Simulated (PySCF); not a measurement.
Isomers C6H7ClOSi:

A. SMILES C1=C/C(=C\Cl)C(O[SiH3])=C1
B. SMILES ClC1=CC=C(C(C)=O)[SiH2]1
C. SMILES C#CC(=O)/C(Cl)=C/[SiH2]C

Spectrum 1. $^{13}$C{$^{1}$H} NMR (computed): δ 174.4 (C), 156.4 (C), 145.1 (CH), 97.0 (CH), 84.0 (C), -8.3 (CH3).

Spectrum 2. $^{13}$C{$^{1}$H} NMR (computed): δ 159.3 (C), 148.9 (C), 141.9 (CH), 140.1 (CH), 115.0 (CH), 107.9 (CH).

Spectrum 3. $^{13}$C{$^{1}$H} NMR (computed): δ 200.3 (C), 168.4 (C), 158.5 (CH), 149.3 (CH), 148.2 (C), 26.8 (CH3).

PySCF 2.14.0 with density-fitted response routines calculation with structure optimised with GFN2-xTB and σ from GIAO-PBE0/pcSseg-1; single conformer, equivalent nuclei averaged, no solvent model, no relativistic terms.

δ = σ(ref) − σ, references computed at the same level: $^{13}$C (σ = 186.93 ppm) vs TMS. Shifts are as computed. Against solution values, carbons near 30 ppm lie about +3 ppm off and those near 130 ppm about +5 ppm; carbons on Cl a further +6 ppm. Of 1309 compounds with measured shifts, 239 miss one by over three times the rms of a fit or turn the order of signals round; such compounds aren't used in these exercises. Carbons bonded to Cl come out too deshielded.

Task: Match each spectrum to its structure.

Result: 1–C, 2–A, 3–B.

- Spectrum 1 (C): 6 $^{13}$C signals; δC 156.4 is an α carbon of a C=C–C=O unit; δC 145.1 is a β carbon of a C=C–C=O unit.
- Spectrum 2 (A): 6 $^{13}$C signals; δC 159.3 is an alkene carbon bearing oxygen; δC 148.9 is a fully substituted alkene carbon.
- Spectrum 3 (B): 6 $^{13}$C signals; δC 200.3 is a ketone carbonyl carbon; δC 158.5 is a β carbon of a C=C–C=O unit.

Run times: 3 timed runs behind this (PBE0/pcSseg-1 NMR shielding; inputs of 16 atoms) took 36 to 65 s of wall time each, on one thread of various Arm Neoverse and Intel Xeon processors. The hosts were shared, so the times are rough.
